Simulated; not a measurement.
A set of 12 reactions (atomization), with CCSD(T)/CBS values in kJ/mol:

| reaction | ΔE |
| --- | --- |
| `CO[Si](F)S`• → C• + F• + 4 H• + O• + S• + Si• | 3324.9 |
| `OB[NH][AlH2]` → Al• + B• + 5 H• + N• + O• | 3216.8 |
| `C=[C](C)[GeH2][F]` → 3 C• + F• + Ge• + 7 H• | 4530.0 |
| `CC(=O)[SeH]` → 2 C• + 4 H• + O• + Se• | 3042.1 |
| `[GeH3][GeH2][GeH2][GeH2][GeH2][GeH3]` → 6 Ge• + 14 H• | 5303.6 |
| `[F][Al]([Br])[Br]` → Al• + 2 Br• + F• | 1368.6 |
| `N[SiH2][SiH2]N` → 8 H• + 2 N• + 2 Si• | 3858.7 |
| `[OH][GeH]([OH])[CH2]F` → C• + F• + Ge• + 5 H• + 2 O• | 3574.5 |
| `CBO[SiH2]F` → B• + C• + F• + 6 H• + O• + Si• | 4334.5 |
| `[SH][In]([SH])[SH]` → 3 H• + In• + 3 S• | 1902.6 |
| `[CH3][GeH2][CH]=[Se]` → 2 C• + Ge• + 6 H• + Se• | 3321.4 |
| `C=[CH][SnH2][F]` → 2 C• + F• + 5 H• + Sn• | 3143.1 |

Gas-phase electronic energies from the program, PBE0-D4/def2-TZVP geometries. CCSD(T)/CBS is the MP2 limit (def2-TZVPP, def2-QZVPP) plus CCSD(T) − MP2 in def2-TZVPP, frozen cores. This one scheme is used for every species, atoms too. Functionals use def2-TZVPP. B3LYP here is the variant with VWN-RPA as its local correlation; programs differ in this. No spin–orbit coupling; open shells (•) take unrestricted orbitals. Spin–orbit coupling would lower the free atoms: a little for Al, B, C, F, O, S, Si; clearly for Br, Ge, Se; strongly for In, Sn. Elements past krypton have def2 core potentials. For Br, Ge, In, Se, Sn outer-core shells are correlated without core-valence functions, so the limit isn't a true one: a few kJ/mol of doubt a bond, and 10 to 20 or more in all where bonds break to atoms. Scalar relativity is left out up to krypton. One conformer a species, not always the lowest.

(1) Give the mean, mean absolute and largest difference (level minus CCSD(T)/CBS, kJ/mol) for: PBE0-D4, B3LYP-D4, B2PLYP, PBE, r2SCAN, B3LYP, MP2/def2-TZVPP, SCS-MP2/def2-TZVPP, CCSD(T)/def2-TZVPP, HF/def2-QZVPP, MP2/def2-QZVPP, SCS-MP2/def2-QZVPP, HF/CBS(def2), CCSD/CBS(def2). (An estimate is asked.)

The largest T1 diagnostic in the set is 0.018, for Al• (customary mark 0.045).

CCSD(T)/CBS is a level of theory with its own doubt, and the functionals carry their triple-zeta basis error, so these figures describe this set and don't rank the functionals.

## Answers

(1) The program gave:
```csv
level,mean,mean absolute,largest
PBE0-D4,-32.8,35.8,-124.0
B3LYP-D4,-27.7,31.2,-95.5
B2PLYP,-58.8,58.8,-160.4
PBE,-0.6,43.5,-199.2
r2SCAN,-9.4,16.7,-44.1
B3LYP,-64.0,64.0,-200.2
MP2/def2-TZVPP,-48.1,51.6,-174.9
SCS-MP2/def2-TZVPP,-60.7,60.7,-133.6
CCSD(T)/def2-TZVPP,-87.6,87.6,-124.8
HF/def2-QZVPP,-949.0,949.0,-1482.6
MP2/def2-QZVPP,3.6,40.5,-139.0
SCS-MP2/def2-QZVPP,-1.8,20.2,-82.5
HF/CBS(def2),-948.3,948.3,-1483.5
CCSD/CBS(def2),-51.4,51.4,-63.2
```

Wall times of runs on species here (4 to 20 atoms): PBE0-D4/def2-TZVPP single point (12 runs), 0.75 to 8 s each on 2 to 11 threads, plus one NVIDIA H100 GPU for one of the runs; MP2/def2-QZVPP single point (12 runs), 4.3 to 41 s each on 2 to 11 threads, plus one NVIDIA H100 GPU for 2 of the runs; PBE0-D4/def2-TZVP relaxation (12 runs), 10 to 62 s each on 2 to 11 threads, plus one NVIDIA H100 GPU for 2 of the runs; PBE0-D4/def2-TZVP vibrational analysis (6 runs), 35 s to 2.4 min each on 2 to 4 threads. They ran on various AMD EPYC, Arm Neoverse and Intel Xeon processors (where recorded). Some hosts and some GPUs were shared, so the times are rough. The program was a development build.
